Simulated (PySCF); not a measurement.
From one molecule to another.

First species: C6H12O.
Numbering: `[OH:1][CH2:2][CH:3]1[CH2:4][CH2:5][CH2:6][CH2:7]1` (hydrogens: H8 on O1; H9, H10 on C2; H11 on C3; H12, H13 on C4; H14, H15 on C5; H16, H17 on C6; H18, H19 on C7)

Geometry (GFN2-xTB, Å), atoms numbered from 1 in this order:
```
atom  x, y, z in Å
O1     2.664   -1.125   -0.341
C2     1.884    0.027   -0.558
C3     0.611    0.056    0.288
C4    -0.320   -1.129    0.010
C5    -1.688   -0.613    0.439
C6    -1.702    0.814   -0.109
C7    -0.250    1.307    0.021
H8     2.861   -1.190    0.600
H9     1.631    0.009   -1.620
H10    2.477    0.934   -0.358
H11    0.901    0.034    1.346
H12   -0.323   -1.347   -1.059
H13   -0.017   -2.030    0.541
H14   -2.507   -1.216    0.051
H15   -1.755   -0.600    1.529
H16   -2.401    1.455    0.426
H17   -1.998    0.796   -1.158
H18   -0.151    2.022    0.838
H19    0.072    1.805   -0.893
```

Second species: 4-ethyl-1,3-dioxolan-2-one, C5H8O3.
InChI=1S/C5H8O3/c1-2-4-3-7-5(6)8-4/h4H,2-3H2,1H3/t4-/m1/s1

Levels: PBE0/def2-SVPD for HOMO energy, LUMO energy, HOMO–LUMO gap and static isotropic polarisability; TDDFT PBE0/def2-SVPD for lowest singlet excitation; TDA PBE0/def2-SVPD for lowest triplet excitation (Tamm–Dancoff). Geometries: GFN2-xTB. Each species is one conformer at its optimised geometry, gas phase, non-relativistic unless stated. Electronic properties by PySCF.

Dipoles, sizes and rotational constants follow the conformer. The torsions of the flexible species, by atom-mapped SMILES:
- `[CH3:1][CH2:2][C@@H:3]1[CH2:4][O:5][C:6](=[O:7])[O:8]1`: C1–C2–C3–C4 179°

The conformers of `OCC1CCCC1` aren't listed.

Values for the first species:

| Item | Value |
| --- | --- |
| HOMO energy | -7.71 eV |
| LUMO energy | 0.57 eV |
| HOMO–LUMO gap | 8.28 eV |
| Lowest singlet excitation | 6.84 eV |
| Lowest triplet excitation (Tamm–Dancoff) | 6.57 eV |
| Static isotropic polarisability | 73.9 au |

Task: Estimate the same properties for the second species, and the change in each.

Result: 
```csv
property,first,second,second less first
HOMO energy,-7.71 eV,-8.66 eV,-0.95 eV
LUMO energy,0.57 eV,0.32 eV,-0.25 eV
HOMO–LUMO gap,8.28 eV,8.98 eV,+0.70 eV
lowest singlet excitation,6.84 eV,7.18 eV,+0.34 eV
lowest triplet excitation (Tamm–Dancoff),6.57 eV,6.69 eV,+0.12 eV
static isotropic polarisability,73.9 au,67.5 au,-6.4 au
```

On the first: The polarisability is 10.95 Å³ as a volume (1 au = 0.148185 Å³), or 1.32 au for each of the 56 electrons. The vertical singlet–triplet gap S1 − T1 is 0.27 eV (TDDFT singlet less Tamm–Dancoff triplet; S1: HOMO→LUMO, weight 0.85; T1: HOMO→LUMO, weight 0.78).

On the second: S1 lies 1.80 eV below the HOMO–LUMO gap. The 8 singlets span 7.18 to 8.70 eV, and their oscillator strengths add up to 0.18.

Cost: of two timed runs behind this (TDDFT PBE0/def2-SVPD; inputs of 16 to 19 atoms), the shorter needed 38 s of wall time and the longer 50 s, on one thread (processor not recorded).
